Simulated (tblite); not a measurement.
Compound: C6H14N (doublet state).
Cartesian coordinates in Å at the GFN2-xTB level; atoms count from 1:
```xyz
21
C6H14N angstrom
C     -0.1068   -0.1079    1.5354
C     -0.1293    0.0033    0.0640
C     -0.5588    1.4047   -0.3715
C      1.2535   -0.3703   -0.5239
C      2.3715    0.5541   -0.0582
C     -1.1509   -1.0259   -0.5064
N     -2.4799   -0.7445    0.0042
H     -0.4747    0.6815    2.1599
H      0.2493   -1.0082    2.0009
H     -0.4224    1.5290   -1.4430
H     -1.6111    1.5424   -0.1397
H      0.0197    2.1642    0.1467
H      1.4914   -1.3930   -0.2223
H      1.1908   -0.3495   -1.6141
H      2.3883    0.6040    1.0285
H      2.2371    1.5588   -0.4491
H      3.3328    0.1810   -0.4049
H     -0.7956   -2.0405   -0.2593
H     -1.1854   -0.9334   -1.5954
H     -2.4770   -0.8270    1.0167
H     -3.1514   -1.4059   -0.3690
```

Level: GFN2-xTB in tblite, geometry and Hessian alike; calculated harmonic values, unscaled, isolated species. Errors from tens to a few hundred cm⁻¹ against measured bands are possible. One conformer, not necessarily the lowest. Open shells enter through the occupations alone, without spin polarisation, and single modes of such species can be off by tens of per cent.

Harmonic wavenumbers (cm⁻¹): 95.3, 123.0, 150.7, 183.9, 198.8, 245.7, 262.3, 295.1, 308.9, 364.6, 411.9, 415.4, 459.1, 550.3, 772.1, 816.3, 884.2, 903.6, 913.0, 967.4, 1004.7, 1041.4, 1051.4, 1081.8, 1096.4, 1131.7, 1140.5, 1213.9, 1235.9, 1256.2, 1319.1, 1327.5, 1351.9, 1395.5, 1404.6, 1406.9, 1479.0, 1488.0, 1493.4, 1499.5, 1502.8, 1512.8, 1540.4, 2817.3, 2955.1, 2963.4, 2976.4, 3028.7, 3030.4, 3036.3, 3045.2, 3050.7, 3057.6, 3122.9, 3171.9, 3369.6, 3416.0.

A = 4408, B = 1651, C = 1627 MHz; mass 100.113 u (most abundant isotopes); point group C1, symmetry number 1; spin multiplicity 2.

Q: What is the zero-point energy?

A: ½Σν̃ = 41169 cm⁻¹ = 492.49 kJ/mol.

Q: Give the ideal-gas entropy at 298.15 K and 1 bar in the rigid-rotor, harmonic-oscillator model (classical rotation).

A: Translation 166.30, rotation 115.89, vibration 108.41, spin (R ln 2) 5.76: S = 396.4 J/(mol K).

Q: And Cp and H(298.15 K) − H(0)?

A: Cp = 160.36 J/(mol K), of which vibrations give 127.10 (their classical limit is 57 R = 473.9); H(298.15 K) − H(0) = 28.54 kJ/mol without the zero-point energy, 18.63 from vibrations.

Q: Blend soft modes into free rotors: weight 1/[1 + (100 cm⁻¹/ν̃)⁴] for the oscillator and the rest for a rotor with moment μB/(μ + B), μ = h/(8π²ν), B = 10⁻⁴⁴ kg m². What vibrational entropy results?

A: 106.38 J/(mol K) in place of 108.41, which changes −T·S at 298.15 K by +0.61 kJ/mol.

Q: What must be added to the electronic energy to get the Gibbs energy at 298.15 K and 1 bar?

A: ZPE + [H(298.15 K) − H(0)] − T·S = 492.49 + 28.54 − 118.18 = 402.85 kJ/mol.

Q: How do the functions run with temperature in this model?

A: 
```tsv
T (K)	S (J/(mol K))	Cp (J/(mol K))	H − H(0) (kJ/mol)	G − H(0) (kJ/mol)	ln q(vib)
100	274.0	75.4	4.88	-22.52	0.82
200	341.0	120.3	14.80	-53.40	3.08
300	397.4	161.1	28.84	-90.37	5.57
500	499.0	241.3	69.34	-180.18	10.64
800	632.2	325.0	155.28	-350.44	18.10
1000	709.0	363.1	224.28	-484.70	22.82
```

q(vib) and H(0) count from the zero-point level.

Q: Which modes carry the vibrational entropy at 298.15 K?

A: 95.3 cm⁻¹: 14.85; 123.0 cm⁻¹: 12.77; 150.7 cm⁻¹: 11.14; 183.9 cm⁻¹: 9.57; 198.8 cm⁻¹: 8.97; 245.7 cm⁻¹: 7.37 J/(mol K); the other 51 give 43.73 together.

Hindered rotation and anharmonicity are outside this model. Other conformers, if any are populated, would add a mixing term that is left out. The structure is chiral; the term R ln 2 for an equal mix with its mirror image is left out.

On one thread of an Intel Xeon at 2.60 GHz, shared host with 128 logical CPUs at a one-minute load of 10, this took 0.73 s of wall time. This covers the Hessian and the dipole derivatives.
